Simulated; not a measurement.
Program: an electronic-structure code.

The input (input.yaml):

```yaml
crystal:
  periodic: [false, false, false]
  atoms:
    - { symbol: O, position_ang: [-2.10486, 0.698774, -0.748298] }
    - { symbol: Al, position_ang: [-0.586657, 1.370138, -0.274198] }
    - { symbol: Si, position_ang: [1.24435, -0.240536, -0.450516] }
    - { symbol: P, position_ang: [0.923644, -2.019536, 1.005864] }
    - { symbol: H, position_ang: [-2.953831, 1.170682, -0.696119] }
    - { symbol: H, position_ang: [-0.534331, 2.857454, 0.308111] }
    - { symbol: H, position_ang: [1.359578, -0.858319, -1.818369] }
    - { symbol: H, position_ang: [2.593687, 0.333975, -0.111001] }
    - { symbol: H, position_ang: [-0.464419, -2.184514, 0.651872] }
    - { symbol: H, position_ang: [0.606039, -1.179318, 2.135654] }
basis:
  gaussian: { orbitals: def2-SVP }
hamiltonian:
  xc: blyp
  dispersion: d4
neb:
  order_check: false
  images: 0
  f_tol: 0.05
  max_iterations: 8
  climbing: false
  final_atoms:
    - { symbol: O, position_ang: [-2.16488206, 0.8308198, -0.11162294] }
    - { symbol: Al, position_ang: [-0.63540168, 1.49230827, -0.55950749] }
    - { symbol: Si, position_ang: [1.18801943, -0.08596184, -0.11178041] }
    - { symbol: P, position_ang: [0.40653852, -1.6208585, 1.42546419] }
    - { symbol: H, position_ang: [-3.01791985, 1.28915376, -0.2003651] }
    - { symbol: H, position_ang: [-0.56526873, 2.96506736, -1.18216706] }
    - { symbol: H, position_ang: [1.68576937, -0.7303805, -1.38257952] }
    - { symbol: H, position_ang: [2.37845029, 0.5943467, 0.51225685] }
    - { symbol: H, position_ang: [-0.57279922, -2.15270747, 0.51413714] }
    - { symbol: H, position_ang: [1.38069393, -2.63298759, 1.09916435] }
  initial_path:
    images:
      - { positions_ang: [[-2.10486, 0.698774, -0.748298], [-0.586657, 1.370138, -0.274198], [1.24435, -0.240536, -0.450516], [0.923644, -2.019536, 1.005864], [-2.953831, 1.170682, -0.696119], [-0.534331, 2.857454, 0.308111], [1.359578, -0.858319, -1.818369], [2.593687, 0.333975, -0.111001], [-0.464419, -2.184514, 0.651872], [0.606039, -1.179318, 2.135654]] }
      - { positions_ang: [[-2.15963503, 0.81413897, -0.84403422], [-0.58933845, 1.4041316, -0.34580917], [1.1541825, -0.23586609, -0.39835892], [0.73162643, -1.92682765, 1.04291405], [-2.87673873, 1.0165057, -0.49273724], [-0.41263315, 2.9047321, 0.16547492], [1.33081777, -0.84509313, -1.74208069], [2.49673179, 0.34564424, 0.00365044], [-0.37444491, -2.35807151, 0.4109801], [0.78263178, -1.17049424, 2.20300073]] }
      - { positions_ang: [[-2.21441006, 0.92950395, -0.93977044], [-0.5920199, 1.43812521, -0.41742034], [1.064015, -0.23119617, -0.34620183], [0.53960885, -1.8341193, 1.0799641], [-2.79964646, 0.8623294, -0.28935548], [-0.2909353, 2.9520102, 0.02283884], [1.30205755, -0.83186726, -1.66579239], [2.39977658, 0.35731347, 0.11830189], [-0.28447082, -2.53162901, 0.1700882], [0.95922456, -1.16167048, 2.27034745]] }
      - { positions_ang: [[-2.22641447, 0.95591311, -0.81243543], [-0.60176884, 1.46255926, -0.47448223], [1.05274888, -0.20028134, -0.27845471], [0.43618775, -1.75438381, 1.16388414], [-2.81246423, 0.88602376, -0.1902047], [-0.29712285, 2.97353288, -0.27521677], [1.36729582, -0.80627956, -1.57863449], [2.35672924, 0.40938781, 0.24295346], [-0.30614687, -2.5252677, 0.14254122], [1.11415555, -1.4524044, 2.06304952]] }
      - { positions_ang: [[-2.19564827, 0.89336645, -0.46202919], [-0.61858526, 1.47743377, -0.51699486], [1.12038416, -0.14312159, -0.19511756], [0.42136314, -1.68762115, 1.29467416], [-2.91519204, 1.08758876, -0.1952849], [-0.43119579, 2.96930012, -0.72869192], [1.5265326, -0.76833003, -1.48060701], [2.36758977, 0.50186725, 0.37760515], [-0.43947305, -2.33898759, 0.32833918], [1.24742474, -2.04269599, 1.58110694]] }
      - { positions_ang: [[-2.16488206, 0.8308198, -0.11162294], [-0.63540168, 1.49230827, -0.55950749], [1.18801943, -0.08596184, -0.11178041], [0.40653852, -1.6208585, 1.42546419], [-3.01791985, 1.28915376, -0.2003651], [-0.56526873, 2.96506736, -1.18216706], [1.68576937, -0.7303805, -1.38257952], [2.37845029, 0.5943467, 0.51225685], [-0.57279922, -2.15270747, 0.51413714], [1.38069393, -2.63298759, 1.09916435]] }
```

Command:

```bash
$ dft run input.yaml --threads 2 --pin off --max-ram 3072MiB --backend cpu --events-out ev --progress --plain --runs-dir out
```

Task: What does the program answer?

Result: The input was rejected before any iteration.

```
Error: 2 input errors — fix all and re-run
  1. invalid value for `neb.images`: must be ≥ 1; got 0
  2. invalid value for `neb.initial_path`: its number of entries is 6 where neb.images is 0 — a listed band holds both endpoints and every movable image in path order, neb.images + 2 = 2 entries, and is never re-spaced: set neb.images to 4, or list 2 entries
```

Run time: the BLYP-D4/def2-SVP path search behind this (10 atoms in its input) lasted 0.03 s of wall time on 2 threads of Arm Neoverse V1. The host was shared, and the program was a development build.
